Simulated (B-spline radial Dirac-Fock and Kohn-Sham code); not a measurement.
# Electron momentum distribution of Po²⁰⁺: Compton profiles

System: Po²⁰⁺, configuration [Kr] 4d10 4f14 5s2 5p2.

Model: the impulse approximation on relativistic Hartree-Fock (Dirac-Fock) wave functions, averaged over the configuration. Program: a radial B-spline solver. pz is in atomic units of momentum; subshell profiles are per electron, for a selection of subshells; open shells are spread over both j values by their weights.

```
 pz   J total   J 2p1/2   J 3p3/2   J 4p3/2   J 5p3/2
  0     3.963    0.0147    0.0425    0.0912     0.178
0.2     3.954    0.0147    0.0425    0.0912     0.178
0.3     3.944    0.0147    0.0425    0.0912     0.178
0.4     3.929    0.0147    0.0425    0.0912     0.178
0.5     3.910    0.0147    0.0425    0.0912     0.178
0.6     3.887    0.0147    0.0425    0.0911     0.177
0.8     3.831    0.0147    0.0425    0.0910     0.175
  1     3.763    0.0147    0.0425    0.0909     0.171
1.2     3.686    0.0147    0.0425    0.0906     0.164
1.4     3.603    0.0147    0.0425    0.0901     0.155
1.6     3.516    0.0147    0.0424    0.0894     0.144
1.8     3.428    0.0147    0.0424    0.0884     0.130
  2     3.341    0.0147    0.0424    0.0871     0.115
2.5     3.140    0.0147    0.0422    0.0825    0.0759
  3     2.966    0.0147    0.0420    0.0758    0.0447
  4     2.655    0.0147    0.0411    0.0577    0.0182
  5     2.318    0.0147    0.0394    0.0382    0.0162
  7     1.619    0.0146    0.0338    0.0129   0.00913
 10    0.9410    0.0144    0.0219   0.00629   0.00178
 15    0.4647    0.0134   0.00679   0.00391   0.00120
 20    0.2611    0.0117   0.00223   0.00101  0.000328
 30    0.1025   0.00749   0.00171  0.000406  0.000104
 40   0.04840   0.00415   0.00107  0.000284  7.49e-05
 60   0.01566   0.00114  0.000233  6.38e-05  1.70e-05
100  0.003463  0.000125  1.42e-05  3.83e-06  1.02e-06
```

J(0) = 3.963. The 5s1/2 subshell gives the largest part, 13 %.

Mean momentum ⟨p⟩ by subshell (a.u.): 1s1/2 94.3, 2s1/2 33.6, 2p1/2 44.0, 2p3/2 37.2, 3s1/2 16.9, 3p1/2 20.1, 3p3/2 18.1, 3d3/2 21.7, 3d5/2 21.1, 4s1/2 8.91, 4p1/2 10.0, 4p3/2 9.17, 4d3/2 10.3, 4d5/2 9.99, 4f5/2 10.8, 4f7/2 10.6, 5s1/2 4.70, 5p1/2 5.11, 5p3/2 4.80.

Values without a named source are computed, but for edge energies of neutral atoms, which are taken from tables.
